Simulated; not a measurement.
One start relaxed at several levels (unnamed code in def2-TZVP with def2 ECPs; r2SCAN unrestricted, B3LYP (VWN5) unrestricted, PBE0 unrestricted): [TiI3]+, multiplicity 1.

```xyz
4

Ti    -0.3582     0.3640     0.7333
I     -1.7520    -1.5917    -0.4088
I      0.1050     1.9756    -1.3335
I      2.0052    -0.7479     1.0089
```
Charge +1, spin multiplicity 1.

Bonds are judged by distance (1.2 times the sum of covalent radii, 1.32 for bridging hydrogen, 1.5 where pieces are held stiffly; atoms across a flat four-ring of two O, N, S or halogen bridges, and doubly bridged s-block atoms, are not joined).

```
level         first stationary point  lowering from it (kcal/mol)                                final structure  point group  I–Ti bonds (Å)  lowest mode (cm⁻¹)  rough cost (core-s, shared machine)
------------  ----------------------  ---------------------------  ---------------------------------------------  -----------  --------------  ------------------  -----------------------------------
r2SCAN                       minimum                          0.0  same bonds, pyramidal, angles summing to 335°          C3v  2.481 to 2.482                  62                                  300
B3LYP (VWN5)                 minimum                          0.0  same bonds, pyramidal, angles summing to 341°          C3v           2.489                  59                                  400
PBE0                         minimum                          0.0                                              ?          C3v               ?                  62                                  400
```

Q: Estimate the withheld PBE0 entries.

A: 
- PBE0, final structure: same bonds, pyramidal, angles summing to 336°
- PBE0, I–Ti bonds (Å): 2.465

No other multiplicity that converged ends lower. At the end point <S²> = 0.00. Spin–orbit coupling is left out, which matters for heavy atoms.
